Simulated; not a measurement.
A set of 12 reactions (ligand exchange), with CCSD(T)/CBS values in kJ/mol:

| reaction | ΔE |
| --- | --- |
| `[CH3][GeH]([OH])[F]` + HCl → `[CH3][GeH]([F])[Cl]` + H₂O | -37.6 |
| `[F][Al]([F])[SH]` + `CC(C)N` → `CC(C)[NH][Al]([F])[F]` + H₂S | 20.7 |
| `[SiH3][CH2][GaH2]` + `OB(F)F` → `FB(F)O[SiH3]` + `[CH3][GaH2]` | -75.7 |
| `[NH2][Sn][O][SiH3]` + HCl → `[NH2][Sn][Cl]` + `O[SiH3]` | -49.8 |
| `[F][Hf]([Cl])([Cl])[Cl]` + HI → `[Cl][Hf]([Cl])([Cl])[I]` + H–F | 20.8 |
| `BC(F)F` + `N=C(N)F` → `BNC(=N)F` + `FCF` | -148.4 |
| `[BH2][GaH][SiH3]` + `[SiH3]S` → `[SiH3][S][GaH][SiH3]` + BH₃ | -120.0 |
| `B/C=C(/B)CF` + `C[AsH][SiH3]` → `B[As](C)[SiH3]` + `B/C=C/CF` | -15.7 |
| `CO[SiH2]S[SiH2]O` + `O[SiH](O)F` → `CO[SiH2]O[SiH](O)F` + `O[SiH2]S` | -50.1 |
| `[CH3][SnH2][SiH2]S` + CH₃SH → `C[S][SnH2][CH3]` + `[SiH3]S` | -33.1 |
| `[CH3][Al]([CH3])[BH][SiH3]` + H–F → `FB[SiH3]` + `[CH3][AlH][CH3]` | -147.5 |
| `SBCl` + PH₃ → `PBS` + HCl | 61.1 |

Computed with an electronic-structure code on PBE0-D4/def2-TZVP structures; ΔE is electronic, products minus reactants. CCSD(T)/CBS adds triple-zeta CCSD(T) − MP2 to the extrapolated MP2 energy (def2 sets, frozen cores). This one scheme is used for every species. Double bonds are as drawn, so ΔE can hold a change between cis and trans. DFT in def2-TZVPP. B3LYP here is the variant with VWN-RPA as its local correlation; programs differ in this. Elements past krypton have def2 core potentials. For As, Ga, Ge, Hf, I, Sn outer-core shells are correlated without core-valence functions, which leaves a few kJ/mol of doubt a bond. Scalar relativity is left out up to krypton. Each species was taken in one conformer, which may not be the lowest. Close contacts that the SMILES don't draw, and that count in the energies: F···B 1.81 Å in `B/C=C(/B)CF`; H···B 1.36 Å in `B[As](C)[SiH3]`.

Problem. Give the mean, mean absolute and largest difference (level minus CCSD(T)/CBS, kJ/mol) for: PBE-D4, PBE0-D4, ωB97X-V, ωB97M-V, PBE0, B3LYP, HF/def2-TZVPP, MP2/def2-TZVPP, SCS-MP2/def2-TZVPP, CCSD/def2-TZVPP, CCSD(T)/def2-TZVPP, MP2/def2-QZVPP, SCS-MP2/def2-QZVPP, HF/CBS(def2). (Estimate.)

Solution. Computed: 
```
             level  mean  mean absolute  largest
            PBE-D4   4.2            8.8     17.6
           PBE0-D4   2.1            6.5     11.5
           ωB97X-V   2.8            5.9     24.3
           ωB97M-V   1.8            5.4     19.1
              PBE0   2.3            7.3    -13.4
             B3LYP   1.6            9.7     27.3
     HF/def2-TZVPP  -1.6           17.3     50.6
    MP2/def2-TZVPP  -2.9            4.6    -11.7
SCS-MP2/def2-TZVPP  -1.6            5.2    -13.3
   CCSD/def2-TZVPP   1.2            4.8     10.9
CCSD(T)/def2-TZVPP   0.9            3.0      5.8
    MP2/def2-QZVPP  -3.6            4.7    -14.7
SCS-MP2/def2-QZVPP  -2.2            4.3    -10.9
      HF/CBS(def2)  -2.0           17.7     51.5
```

The largest T1 diagnostic in the set is 0.016, for `[NH2][Sn][O][SiH3]` (customary mark 0.02).

CCSD(T)/CBS is a level of theory with its own doubt, and the functionals carry their triple-zeta basis error, so these figures describe this set and don't rank the functionals.

Wall-clock times of runs on species here (2 to 15 atoms): PBE-D4/def2-TZVPP single point (44 runs), 0.2 to 6 s each on 2 to 4 threads, plus one NVIDIA H100 GPU for 3 of the runs; B97M-V/def2-TZVPP single point (36 runs), 0.45 to 18 s each on 2 to 4 threads; CCSD(T)/def2-QZVPP single point (12 runs), 0.75 s to 5.5 min each on 2 to 4 threads, plus one NVIDIA H100 GPU for one of the runs; wB97M-V/def2-TZVPP single point (44 runs), 0.55 to 21 s each on 2 to 4 threads, plus one NVIDIA H100 GPU for 3 of the runs; PBE0-D4/def2-TZVP relaxation (44 runs), 0.6 to 98 s each on 2 to 4 threads, plus one NVIDIA H100 GPU for 3 of the runs; PBE0-D4/def2-TZVP vibrational analysis (36 runs), 0.8 s to 3.2 min each on 2 to 4 threads. They ran on various AMD EPYC, Arm Neoverse and Intel Xeon processors (where recorded). Some hosts and some GPUs were shared, so the times are rough. The program was a development build.
